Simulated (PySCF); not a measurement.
The PySCF input:
```python
from pyscf import gto, scf, ci

mol = gto.Mole()
mol.atom = '''
    C    -0.00358310   -0.00726810    1.44953113
    C    -0.00031404   -0.00063701    0.12704302
    H    -0.00279626    0.90390212    2.02374365
    H    -0.00718605   -0.92415062    2.01456675
    C     0.00471228    1.26727735   -0.67219236
    H     0.00522655    2.14004904   -0.02485143
    H     0.88583506    1.30548006   -1.31233657
    H    -0.87305594    1.30972549   -1.31666310
    C    -0.00135772   -1.26047284   -0.68488177
    H    -0.00505058   -2.13969210   -0.04633590
    H    -0.87930414   -1.29223249   -1.32972503
    H     0.87958687   -1.29647792   -1.32539850
'''
mol.basis = '6-31g'
mol.verbose = 5
mol.build()

mf = scf.RHF(mol)
mf.kernel()

myci = ci.CISD(mf)
myci.kernel()
print('E(CISD) = %.10f' % myci.e_tot)
```

Q: What does this run give for the SCF-reference Mulliken (on the basis functions themselves) charges in atom order, SCF-reference dipole moment?

A: 
```
Property                                                                                                                                                                                     Value
--------------------------------------------------------------------------------  ----------------------------------------------------------------------------------------------------------------
SCF-reference Mulliken (on the basis functions themselves) charges in atom order  C1 -0.40, C2 0.09, H3 0.15, H4 0.15, C5 -0.49, H6 0.17, H7 0.16, H8 0.16, C9 -0.49, H10 0.17, H11 0.16, H12 0.16
SCF-reference dipole moment                                                                                                                                                                 0.54 D
```
